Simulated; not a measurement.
**Ligand exchange: C4H11N + KOH → C4H10O + KNH2**

Species: C4H11N (isobutylamine) `CC(C)CN`, singlet; KOH `[OH][K]`, singlet; C4H10O (2-methyl-1-propanol) `CC(C)CO`, singlet; KNH2 `[NH2][K]`, singlet. The partners trade NH2 for OH: C–NH2 and K–OH bonds give way to C–OH and K–NH2.

Shapes, held fixed at every level: PBE0-D4/def2-TZVP. Flexible molecules stand in one conformer, not always the lowest. Programs: an electronic-structure code. Electronic energies: no zero-point or thermal term.

Question: Estimate ΔE of this reaction.

Answer: The highest level, CCSD(T)/def2-TZVPP, gives ΔE = +91.3 kJ/mol; the levels span +90.7 to +96.0. The column of differences is taken from that level and isn't an error. No measured value is set beside it here. Outer-core shells of K are correlated in most correlated rows, in sets that cover them unevenly. Core time is wall time times threads, on shared x86 and Arm servers, and rough.

```csv
level,kind,ΔE (kJ/mol),less CCSD(T)/def2-TZVPP,core time (sum over the molecules)
HF/def2-TZVPP,Hartree–Fock,+90.7,-0.6,–
PBE-D4/def2-TZVPP,GGA,+92.9,+1.6,26 s
B3LYP-D4/def2-TZVPP,global hybrid,+95.0,+3.7,45 s
PBE0-D4/def2-TZVPP,global hybrid,+94.7,+3.4,27 s
wB97X-V/def2-TZVPP,range-separated hybrid,+96.0,+4.7,75 s
B2PLYP/def2-TZVPP,double hybrid,+94.8,+3.5,54 s
CCSD(T)/def2-TZVPP,coupled cluster or CI,+91.3,0.0,74 min
```

Timing: 27 timed runs behind this (inputs of 3 to 16 atoms) needed 1.1 s to 16 min of wall time each (median 3.5 s), on 2 to 4 threads of Intel Xeon Platinum 8488C (where recorded). Among them: PBE-D4/def2-TZVPP single point (4 runs), 1.1 to 3.5 s each; CCSD(T)/def2-TZVPP single point (4 runs), 1.5 s to 16 min each. This isn't a like-for-like benchmark. Some hosts were shared, so the times are rough. The program was a development build.
